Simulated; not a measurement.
Numerical settings for neutral darmstadtium, [Rn] 5f14 6d9 7s1. All-electron calculation, scalar-relativistic Kohn-Sham, PBE, spin-polarised, spherical densities, finite nucleus; open shells are filled with parallel spins first (spin-orbit coupling, left out, can overturn this in heavy ions); Fermi nuclear charge, rms radius 6.05 fm (estimated from 0.836 A^(1/3) + 0.57 fm). Program: a radial shooting solver on a logarithmic mesh with Libxc functionals. The defaults (mesh step 0.008 in ln r, mesh end at 40 bohr or more with all orbitals vanishing there, Anderson mixing 0.5 over 9 steps, residual threshold near 1e-9 with the energy settled to 1e-9 hartree or 1e-11 of itself, here a cap of 58 iterations) give E = -44674.314 hartree and 6d at -5.189 eV in 15 iterations. Run on one thread of a shared host, so times are rough (Arm Neoverse V2): 0.36 s of CPU time, 0.36 s wall, 15 iterations on 2440 mesh points. Changes against that run (0 stands for a change within the tolerance of the run):

setting                    iterations         converged  E (mhartree)  e(6d) (meV)  CPU (s)
mesh step in ln r 0.08              2                no      diverged            -     0.03
mesh step in ln r 0.03             15               yes       +0.0363            0     0.11
mesh step in ln r 0.003            16               yes             0            0     0.96
mesh end (bohr) 3                  14  level above zero     +2.37e+03    +1.83e+04     0.29
mesh end (bohr) 8                  15               yes         +1.26        +73.2     0.33
residual threshold 0.1             11               yes             0      -0.0641      0.3
residual threshold 1e-13           30               yes             0            0     0.47
mixing 0.2                         20               yes             0            0     0.46
linear mixing, mixing 0.8          58                no     +2.86e+05    +5.19e+03      2.5
linear mixing, mixing 0.2          58                no      -0.00947     -0.00998      1.2
mixing history 3                   18               yes             0            0      0.4
iteration cap 8                     8                no        +0.023        -14.4     0.23

Settled on a wrong energy, with an occupied level pushed above zero by the early mesh end: mesh end (bohr) 3 (+2.37 hartree). Apart from these: settings that end as converged yet miss the energy by more than 1 mhartree: mesh end (bohr) 8 (+0.00126 hartree). A mesh that ends early acts as a hard wall.
